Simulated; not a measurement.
Reactions of C$_{2}$H$_{7}$NSSi (`CN=C[SiH2]S`).

Computed with an electronic-structure code on PBE0-D4/def2-TZVP structures; ΔE is electronic, products minus reactants. CCSD(T)/CBS adds triple-zeta CCSD(T) − MP2 to the extrapolated MP2 energy (def2 sets, frozen cores). This one scheme is used for every species. Double bonds are as drawn, so ΔE can hold a change between cis and trans. For Se outer-core shells are correlated without core-valence functions, which leaves a few kJ/mol of doubt a bond. Scalar relativity is left out up to krypton. One conformer a species, not always the lowest.

Q: Order these by ΔE at CCSD(T)/CBS, lowest first. (Best estimate.)
A. `C/N=C\[SiH2]S` → `C[SiH2]NC=S`
B. `C/N=C\[SiH2]S` + CH₃NH₂ → `C/N=C/NC` + `[SiH3]S`
C. `C/N=C\[SiH2]S` → `C=NC` + `[SiH]S`
D. `C/N=C\[SiH2]S` → `C/N=C/S` + `[SiH2]`
E. `C/N=C\[SiH2]S` + `C[Se]BF` → `FB[SiH2]S` + `C/N=C\[Se]C`
F. `C/N=C\[SiH2]S` + H₂ → `C/N=C\[SiH3]` + H₂S
G. `C/N=C\[SiH2]S` + `BC[SiH2]O` → `O[SiH2]C[SiH2]S` + `B/C=N/C`
H. `C/N=C\[SiH2]S` + `O[SiH](F)F` → `F[SiH](F)O[SiH2]S` + `C=NC`

A: H (-31.0 kcal/mol), A (-24.8 kcal/mol), B (-5.8 kcal/mol), G (-3.1 kcal/mol), F (+9.3 kcal/mol), E (+24.2 kcal/mol), C (+34.8 kcal/mol), D (+72.1 kcal/mol).

Largest T1 diagnostic: 0.016, for `[SiH]S`.

Wall times of runs on species here (2 to 13 atoms): PBE0-D4/def2-TZVP relaxation (20 runs), 0.15 to 65 s each; PBE0-D4/def2-TZVP vibrational analysis (15 runs), 0.15 s to 3.6 min each. They ran on 2 to 4 threads of various AMD EPYC, Arm Neoverse and Intel Xeon processors (where recorded). Some hosts were shared with other jobs. The program was a development build.
